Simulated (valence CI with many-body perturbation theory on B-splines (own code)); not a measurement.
## E1 transitions of Ra82+

Computed by configuration interaction combined with many-body perturbation theory (CI+MBPT): four valence electrons over a frozen Dirac-Fock core [He], a basis of 11 s, 11 p, 9 d, 7 f, 5 g, 2 h, 1 i functions for each j, with the one-electron correlation potential Σ1, the two-electron term Σ2, the three-electron term Σ3, Breit, model QED; selected CI, second order for the rest (own B-spline code, finite nucleus).

No measured spectrum was set against this ion. As an estimate, large intervals hold to a few tenths of a per cent, small ones and those within an open d or f shell to about a per cent. Among the levels kept, up to 280 cm⁻¹ of a level comes from second order outside the variational space, and about a tenth of that is noise between levels of different J, which matters for small intervals.

Lines 151 to 200 of 252 in falling wavelength, among levels below 167250 × 10³ cm⁻¹, chosen from the strongest by gf and those to the six lowest levels. Wavelengths and rates use the calculated energies. Electric multipoles are in the length gauge, E1 and E2 with the static RPA response of the core. Weak lines are less certain than strong ones. Lines between different terms over intervals too small for the method are left out, as are lines whose strength nearly cancels. The highest levels of a list are the least certain.

Levels are named by their leading jj configuration (3d3/2^4 stands for four electrons in 3d with j = 3/2), which in mixed levels can hold well under half, so a name can repeat and another be missing. Letters in brackets count levels of one name in rising energy.

| λ vac (Å) | Upper | Lower | A (s⁻¹) | S (a.u.) with core polarisation | S without |
| --- | --- | --- | --- | --- | --- |
| 0.8841 | (2s^2 2p3/2 3d5/2) J=1 | (2s^2 2p3/2^2) J=0 | 3.11e+15 | 3.18e-03 | 3.18e-03 |
| 0.8839 | (2s 2p1/2 2p3/2 3p3/2) J=2 [a] | (2s^2 2p3/2^2) J=2 | 4.82e+13 | 8.22e-05 | 8.22e-05 |
| 0.8834 | (2s^2 2p1/2 3d5/2) J=2 | (2s^2 2p1/2 2p3/2) J=2 | 3.05e+14 | 5.18e-04 | 5.18e-04 |
| 0.8830 | (2s^2 2p1/2 3d5/2) J=3 | (2s^2 2p1/2 2p3/2) J=2 | 3.14e+15 | 7.46e-03 | 7.46e-03 |
| 0.8829 | (2s 2p1/2^2 3d5/2) J=2 | (2s 2p1/2^2 2p3/2) J=2 | 2.69e+14 | 4.57e-04 | 4.57e-04 |
| 0.8824 | (2s^2 2p1/2 3d5/2) J=2 | (2s^2 2p1/2 2p3/2) J=1 | 2.67e+15 | 4.53e-03 | 4.53e-03 |
| 0.8821 | (2s 2p1/2 2p3/2 3p3/2) J=2 [b] | (2s^2 2p3/2^2) J=2 | 1.51e+14 | 2.56e-04 | 2.56e-04 |
| 0.8813 | (2s 2p1/2 2p3/2 3p3/2) J=3 [b] | (2s^2 2p3/2^2) J=2 | 6.05e+14 | 1.43e-03 | 1.43e-03 |
| 0.8812 | (2s^2 2p3/2 3d5/2) J=2 | (2s^2 2p3/2^2) J=2 | 2.10e+15 | 3.54e-03 | 3.54e-03 |
| 0.8809 | (2s 2p1/2 2p3/2 3p3/2) J=1 [b] | (2s^2 2p3/2^2) J=2 | 1.93e+12 | 1.96e-06 | 1.96e-06 |
| 0.8800 | (2s^2 2p3/2 3d5/2) J=3 | (2s^2 2p3/2^2) J=2 | 4.49e+15 | 1.06e-02 | 1.06e-02 |
| 0.8799 | (2s 2p1/2^2 3p3/2) J=2 | (2s^2 2p1/2 2p3/2) J=2 | 2.22e+13 | 3.73e-05 | 3.73e-05 |
| 0.8790 | (2s^2 2p3/2 3d5/2) J=1 | (2s^2 2p3/2^2) J=2 | 2.88e+14 | 2.90e-04 | 2.90e-04 |
| 0.8788 | (2s 2p1/2^2 3p3/2) J=2 | (2s^2 2p1/2 2p3/2) J=1 | 2.08e+14 | 3.49e-04 | 3.49e-04 |
| 0.8766 | (2s 2p1/2 2p3/2 3p3/2) J=2 [c] | (2s^2 2p3/2^2) J=2 | 2.72e+12 | 4.53e-06 | 4.53e-06 |
| 0.8764 | (2s 2p1/2 2p3/2 3p3/2) J=3 [c] | (2s^2 2p3/2^2) J=2 | 1.20e+14 | 2.79e-04 | 2.79e-04 |
| 0.8751 | (2s 2p1/2 2p3/2 3p3/2) J=2 [d] | (2s^2 2p3/2^2) J=2 | 2.17e+13 | 3.59e-05 | 3.59e-05 |
| 0.8750 | (2s 2p1/2 2p3/2 3p3/2) J=1 [c] | (2s^2 2p3/2^2) J=2 | 2.37e+12 | 2.35e-06 | 2.35e-06 |
| 0.8744 | (2s 2p1/2 2p3/2 3p3/2) J=1 [d] | (2s^2 2p3/2^2) J=2 | 6.24e+12 | 6.18e-06 | 6.18e-06 |
| 0.7980 | (2s^2 2p3/2 3p1/2) J=2 | (2s 2p1/2^2 2p3/2) J=1 | 2.89e+12 | 3.62e-06 | 3.62e-06 |
| 0.7923 | (2s^2 2p3/2 3p1/2) J=1 | (2s 2p1/2^2 2p3/2) J=2 | 2.61e+12 | 1.92e-06 | 1.92e-06 |
| 0.7876 | (2s 2p1/2 2p3/2 3s) J=2 [b] | (2s 2p1/2^2 2p3/2) J=1 | 1.40e+13 | 1.69e-05 | 1.68e-05 |
| 0.7859 | (2s 2p1/2 2p3/2 3s) J=2 [a] | (2s 2p1/2^2 2p3/2) J=2 | 6.80e+13 | 8.14e-05 | 8.12e-05 |
| 0.7840 | (2s 2p1/2 2p3/2 3s) J=1 [a] | (2s 2p1/2^2 2p3/2) J=2 | 9.67e+13 | 6.90e-05 | 6.88e-05 |
| 0.7840 | (2s 2p1/2 2p3/2 3s) J=0 | (2s 2p1/2^2 2p3/2) J=1 | 1.17e+14 | 2.79e-05 | 2.78e-05 |
| 0.7840 | (2s 2p1/2 2p3/2 3s) J=1 [b] | (2s 2p1/2^2 2p3/2) J=1 | 1.01e+14 | 7.24e-05 | 7.22e-05 |
| 0.7838 | (2s 2p1/2 2p3/2 3s) J=3 | (2s 2p1/2^2 2p3/2) J=2 | 1.20e+14 | 1.99e-04 | 1.99e-04 |
| 0.7835 | (2s 2p1/2 2p3/2 3s) J=1 [c] | (2s 2p1/2^2 2p3/2) J=1 | 2.09e+13 | 1.49e-05 | 1.48e-05 |
| 0.7834 | (2s 2p1/2 2p3/2 3s) J=2 [c] | (2s 2p1/2^2 2p3/2) J=1 | 9.00e+13 | 1.07e-04 | 1.06e-04 |
| 0.7827 | (2s^2 2p1/2 3s) J=1 | (2s^2 2p1/2^2) J=0 | 1.08e+14 | 7.67e-05 | 7.65e-05 |
| 0.7821 | (2s 2p1/2 2p3/2 3s) J=2 [b] | (2s 2p1/2^2 2p3/2) J=2 | 4.91e+13 | 5.79e-05 | 5.78e-05 |
| 0.7800 | (2s^2 2p3/2 3s) J=2 | (2s^2 2p1/2 2p3/2) J=2 | 7.21e+13 | 8.44e-05 | 8.42e-05 |
| 0.7794 | (2s^2 2p3/2 3s) J=1 | (2s^2 2p1/2 2p3/2) J=2 | 1.16e+14 | 8.13e-05 | 8.10e-05 |
| 0.7791 | (2s^2 2p3/2 3s) J=2 | (2s^2 2p1/2 2p3/2) J=1 | 6.45e+13 | 7.53e-05 | 7.51e-05 |
| 0.7786 | (2s^2 2p3/2 3s) J=1 | (2s^2 2p1/2 2p3/2) J=1 | 2.71e+13 | 1.89e-05 | 1.89e-05 |
| 0.7611 | (2s 2p1/2 2p3/2 3p1/2) J=1 [a] | (2s^2 2p1/2 2p3/2) J=2 | 1.06e+14 | 6.93e-05 | 6.93e-05 |
| 0.7603 | (2s 2p1/2 2p3/2 3p1/2) J=1 [a] | (2s^2 2p1/2 2p3/2) J=1 | 3.01e+14 | 1.96e-04 | 1.96e-04 |
| 0.7598 | (2s 2p1/2 2p3/2 3p1/2) J=2 [a] | (2s^2 2p1/2 2p3/2) J=1 | 7.53e+14 | 8.14e-04 | 8.14e-04 |
| 0.7594 | (2p1/2^2 2p3/2 3p1/2) J=1 | (2s 2p1/2^2 2p3/2) J=1 | 2.93e+14 | 1.90e-04 | 1.90e-04 |
| 0.7594 | (2p1/2^2 2p3/2 3p1/2) J=2 | (2s 2p1/2^2 2p3/2) J=1 | 8.55e+14 | 9.24e-04 | 9.24e-04 |
| 0.7591 | (2s 2p1/2 2p3/2 3p1/2) J=3 | (2s^2 2p1/2 2p3/2) J=2 | 1.08e+15 | 1.64e-03 | 1.63e-03 |
| 0.7585 | (2s 2p1/2^2 3p1/2) J=1 | (2s^2 2p1/2^2) J=0 | 1.13e+15 | 7.33e-04 | 7.33e-04 |
| 0.7565 | (2s 2p1/2 2p3/2 3p1/2) J=2 [b] | (2s^2 2p1/2 2p3/2) J=2 | 6.39e+14 | 6.82e-04 | 6.82e-04 |
| 0.7557 | (2s 2p1/2 2p3/2 3p1/2) J=2 [b] | (2s^2 2p1/2 2p3/2) J=1 | 1.16e+14 | 1.23e-04 | 1.23e-04 |
| 0.7547 | (2s 2p1/2 2p3/2 3p1/2) J=1 [b] | (2s^2 2p1/2 2p3/2) J=2 | 3.13e+14 | 1.99e-04 | 1.99e-04 |
| 0.7546 | (2s 2p1/2 2p3/2 3p1/2) J=2 [c] | (2s^2 2p1/2 2p3/2) J=2 | 4.31e+14 | 4.57e-04 | 4.56e-04 |
| 0.7542 | (2p1/2^2 2p3/2 3p1/2) J=1 | (2s 2p1/2^2 2p3/2) J=2 | 1.45e+15 | 9.22e-04 | 9.21e-04 |
| 0.7542 | (2p1/2^2 2p3/2 3p1/2) J=2 | (2s 2p1/2^2 2p3/2) J=2 | 8.81e+14 | 9.33e-04 | 9.32e-04 |
| 0.7539 | (2s 2p1/2 2p3/2 3p1/2) J=0 | (2s^2 2p1/2 2p3/2) J=1 | 1.08e+15 | 2.28e-04 | 2.28e-04 |
| 0.7539 | (2s 2p1/2 2p3/2 3p1/2) J=1 [b] | (2s^2 2p1/2 2p3/2) J=1 | 6.70e+14 | 4.25e-04 | 4.25e-04 |

Cost: the run behind this took 3.9 min of wall time on one thread of Arm Neoverse V1. The host was shared, so the time is rough.
